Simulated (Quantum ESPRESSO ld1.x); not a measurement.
All-electron atom: Cm1.5+ in [Rn] 5f(up 3.5, down 3.5) 6d(up 0.5, down 0.5) 7s(up 0.25, down 0.25) (fractional occupations, a model configuration).

Calculated with ld1.x of Quantum ESPRESSO 7.5: scalar-relativistic Kohn-Sham, LDA (Slater exchange, VWN5 correlation), spin-polarised, spherical densities, point nucleus.

Energy parts (eV):
part                      energy
total                  -849265.5
kinetic                1019977.8
electron-nucleus      -2168600.2
Hartree                 312817.6
exchange-correlation    -13460.6

Orbitals (lengths in bohr, moments of r in powers of bohr; <r^-3> diverges for s and p1/2):
[
 {"orbital": "1s", "occ.": "2", "eigenvalue (eV)": "-128902", "<r^-3>": "-"},
 {"orbital": "2s", "occ.": "2", "eigenvalue (eV)": "-24513.6", "<r^-3>": "-"},
 {"orbital": "2p", "occ.": "6", "eigenvalue (eV)": "-20030.3", "<r^-3>": "57070"},
 {"orbital": "3s", "occ.": "2", "eigenvalue (eV)": "-6283.74", "<r^-3>": "-"},
 {"orbital": "3p", "occ.": "6", "eigenvalue (eV)": "-5053.19", "<r^-3>": "14080"},
 {"orbital": "3d", "occ.": "10", "eigenvalue (eV)": "-4060.24", "<r^-3>": "1501"},
 {"orbital": "4s", "occ.": "2", "eigenvalue (eV)": "-1650.35", "<r^-3>": "-"},
 {"orbital": "4p", "occ.": "6", "eigenvalue (eV)": "-1249.43", "<r^-3>": "3788"},
 {"orbital": "4d", "occ.": "10", "eigenvalue (eV)": "-872.158", "<r^-3>": "371.3"},
 {"orbital": "4f", "occ.": "14", "eigenvalue (eV)": "-480.798", "<r^-3>": "84.54"},
 {"orbital": "5s", "occ.": "2", "eigenvalue (eV)": "-384.609", "<r^-3>": "-"},
 {"orbital": "5p", "occ.": "6", "eigenvalue (eV)": "-257.571", "<r^-3>": "948.5"},
 {"orbital": "5d", "occ.": "10", "eigenvalue (eV)": "-131.184", "<r^-3>": "77.12"},
 {"orbital": "6s", "occ.": "2", "eigenvalue (eV)": "-66.4587", "<r^-3>": "-"},
 {"orbital": "6p", "occ.": "6", "eigenvalue (eV)": "-36.2349", "<r^-3>": "150.2"},
 {"orbital": "5f", "occ.": "7", "eigenvalue (eV)": "-17.0606", "<r^-3>": "8.586"},
 {"orbital": "7s", "occ.": "0.5", "eigenvalue (eV)": "-13.1352", "<r^-3>": "-"},
 {"orbital": "6d", "occ.": "1", "eigenvalue (eV)": "-11.3696", "<r^-3>": "5.374"}
]

The highest occupied level is 6d at -11.370 eV. The density falls to 0.001 e/bohr^3 at r = 4.29 bohr. Summed over all electrons, <r^2> = 66.40 bohr^2, which gives a Langevin (diamagnetic) susceptibility term of -52.6 x 10^-6 cm^3/mol.

Cost: the calculation behind this took 2.2 s on one thread (processor not recorded).
